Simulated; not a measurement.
C2H7GaO (`[CH3][GaH][CH2]O`). Total charge 0; spin multiplicity 1.

```csv
atom,x (Å),y (Å),z (Å)
C1,0.247,0.278,1.753
Ga2,-0.928,0.235,0.171
C3,-0.159,-0.323,-1.581
O4,1.153,-0.872,-1.525
H5,1.103,-0.391,1.645
H6,0.630,1.293,1.899
H7,-0.297,0.008,2.660
H8,-2.440,0.672,0.265
H9,-0.212,0.509,-2.301
H10,-0.801,-1.104,-2.001
H11,1.703,-0.304,-0.983
```

Q: What are the harmonic wavenumbers in cm⁻¹ at PBE0-D4/def2-TZVP (finite differences of forces, unscaled)? (Estimate.)

A: The calculation gave: 48, 91, 106, 202, 279, 379, 512, 570, 587, 610, 726, 766, 1058, 1154, 1221, 1250, 1364, 1443, 1453, 1460, 1935, 2975, 3043, 3069, 3120, 3145, 3877.

Q: Is this a minimum?

A: Yes, all 27 modes are real.

Q: Give the ideal-gas thermochemistry at 298.15 K and 1 bar (rigid rotor, harmonic oscillator; point group C1, symmetry number 1).

A: Zero-point energy 218.0 kJ/mol; H(298) − E = 240.1 kJ/mol; entropy 359.0 J/(mol·K), of which translation 168.2, rotation 109.6, vibration 81.1; G(298) − E = 133.1 kJ/mol. Modes under 100 cm⁻¹ are hindered rotations or soft bends, so the harmonic entropy is rough.

Wall times of runs on this molecule (11 atoms): PBE0-D4/def2-TZVP vibrational analysis, 3.7 min; PBE0-D4/def2-TZVP relaxation, 4.6 min. They ran on 4 threads of Arm Neoverse N1. The hosts were shared, and the program was a development build.
